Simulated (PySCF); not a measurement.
Compound: C5H6F4OS.
InChI=1S/C5H6F4OS/c1-3(6)10-4(11)2-5(7,8)9/h3H,2H2,1H3/t3-/m0/s1

Torsions of this conformer, `[CH3:1][C@@H:2]([F:3])[O:4][C:5](=[S:6])[CH2:7][C:8]([F:9])([F:10])[F:11]`: C1–C2–O4–C5 163°, C2–O4–C5–S6 -3°, O4–C5–C7–C8 -59°, C5–C7–C8–F9 -54°.

The closed-shell ground state was solved at several levels (PySCF, density fitting, gas phase, non-relativistic). One conformer (not necessarily the lowest) at the PBE0-D3(BJ)/def2-SVP geometry, without solvent, vibrations or thermal averaging.

| level | basis functions | HOMO (eV) | LUMO (eV) | gap (eV) | dipole (D) |
| --- | --- | --- | --- | --- | --- |
| CAM-B3LYP/def2-SVPD | 290 | -8.51 | -1.04 | 7.47 | 3.46 |
| B97-2/pcSseg-2 | 487 | -6.84 | -2.11 | 4.73 | 3.36 |

(1) What might PBE0/pcSseg-1 (224 basis functions) give for the same quantities?

(2) Over all these levels, which gives the widest orbital gap and which the narrowest?

(3) How far do the dipole and the HOMO energy spread over the levels?

Answers

(1) HOMO -7.13 eV, LUMO -2.05 eV, gap 5.08 eV, dipole 3.34 D.

(2) CAM-B3LYP/def2-SVPD (range-separated hybrid) has the widest, 7.47 eV, and B97-2/pcSseg-2 (global hybrid, 21 % exact exchange) the narrowest, 4.73 eV. Functional and basis both differ between the two, so the spread mixes both effects.

(3) The dipole runs from 3.34 to 3.46 D (mean 3.39 D) and the HOMO from -8.51 to -6.84 eV.

Wall time of the runs with 17 atoms in the input: PBE0/pcSseg-1 NMR shielding, 27 s; TDDFT CAM-B3LYP/def2-SVPD, 64 s; B97-2/pcSseg-2 NMR shielding, 96 s. They ran on 2 threads of Intel Xeon Platinum 8488C. Each time covers all that its run computed. The hosts were shared with other jobs.
